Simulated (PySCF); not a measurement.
molybdenum atom (Mo), septet (core potentials on Mo).

The PySCF input:
```python
from pyscf import gto, scf, dft, solvent

mol = gto.M(
    atom='''
Mo    0.00000000    0.00000000    0.00000000
''',
    basis='def2-svp',
    ecp={'Mo': 'def2-svp'},
    spin=6,
    verbose=3,
)

mf = dft.UKS(mol)
mf.xc = 'pbe0'
mf = mf.ddCOSMO()
mf.with_solvent.eps = 19.264
mf.kernel()
```

### Question
What does this run give for the total energy, HOMO energy?

### Answer

```yaml
total_energy: -68.0903 Eh
HOMO energy: -3.63 eV
```

These values belong to the state on which the SCF converged, which isn't shown to be the lowest. They include an artefact of the solvent model: a neutral spherical atom should have no electrostatic solvation energy, but electron density that leaks out of the cavity gives a solvent term of -0.0087 Eh here and also raises the orbital energies. The HOMO energy shouldn't be read as that of the free atom or as a real solvent effect.
